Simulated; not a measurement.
TaS(OiPr)3 (C9H21O3STa). The state is a triplet with charge 0. Geometry PBE-D4/def2-SVP, that of the neutral singlet; atoms count from 1.

```xyz
35

Ta   -0.114    0.247   -0.149
S    -1.497   -1.417   -0.565
O    -1.104    1.825    0.242
C    -2.384    2.329    0.641
C    -2.821    1.655    1.940
C    -3.388    2.147   -0.495
H    -2.232    3.417    0.826
H    -2.962    0.565    1.776
H    -3.780    2.079    2.302
H    -2.058    1.796    2.732
H    -3.031    2.649   -1.416
H    -3.526    1.067   -0.714
H    -4.372    2.579   -0.221
O     0.982    0.532   -1.678
C     1.486   -0.051   -2.883
C     2.201   -1.362   -2.562
C     2.382    0.971   -3.575
H     0.607   -0.271   -3.534
H     3.070   -1.177   -1.897
H     2.569   -1.847   -3.489
H     1.509   -2.065   -2.055
H     1.827    1.910   -3.767
H     3.259    1.209   -2.939
H     2.748    0.577   -4.544
O     0.957   -0.231    1.347
C     1.242   -1.240    2.321
C     1.723   -2.510    1.622
C     0.013   -1.470    3.198
H     2.068   -0.830    2.947
H     0.916   -2.920    0.980
H     2.009   -3.283    2.364
H     2.605   -2.296    0.986
H    -0.309   -0.522    3.675
H    -0.826   -1.857    2.584
H     0.233   -2.205    3.999
```

In the def2 sets Ta takes a core potential; there is no spin–orbit coupling. Single mean-field runs in def2-TZVP are fitted with def2-universal-jkfit. At PBE0-D4/def2-TZVP a singlet of charge 0 lies 3.88 eV below the triplet at the same geometry.

**Question.** Estimate the Mulliken populations of the heavy atoms from the PBE0/def2-TZVP orbitals of the program.

**Answer.** 
```
atom  charge (e)  spin (α − β)  d electrons
 Ta1        1.06          0.94         2.90
  S2       -0.29          1.01            –
  O3       -0.47         -0.01            –
  C4        0.13          0.00            –
  C5       -0.39          0.00            –
  C6       -0.38          0.01            –
 O14       -0.47         -0.01            –
 C15        0.11          0.00            –
 C16       -0.38          0.00            –
 C17       -0.34          0.00            –
 O25       -0.47          0.02            –
 C26        0.13          0.02            –
 C27       -0.38          0.01            –
 C28       -0.37          0.01            –
```
Mulliken values depend strongly on the basis.

**Question.** Where does the spin sit?

**Answer.** Summed by element: Ta 0.94, S 1.01, O 0.00, C 0.05, H 0.00, of 2 unpaired in all. Largest on single atoms: S2 1.01, Ta1 0.94, C26 0.02.

**Question.** And the Mayer bond orders between heavy atoms (over 0.3)?

**Answer.** Ta1–S2 1.28 (2.20 Å); Ta1–O3 1.07 (1.90 Å); Ta1–O14 1.08 (1.90 Å); Ta1–O25 1.06 (1.90 Å); O3–C4 0.93 (1.43 Å); C4–C5 0.99 (1.53 Å); C4–C6 0.99 (1.53 Å); O14–C15 0.93 (1.43 Å); C15–C16 0.99 (1.53 Å); C15–C17 1.00 (1.53 Å); O25–C26 0.94 (1.43 Å); C26–C27 0.99 (1.53 Å); C26–C28 0.99 (1.53 Å).
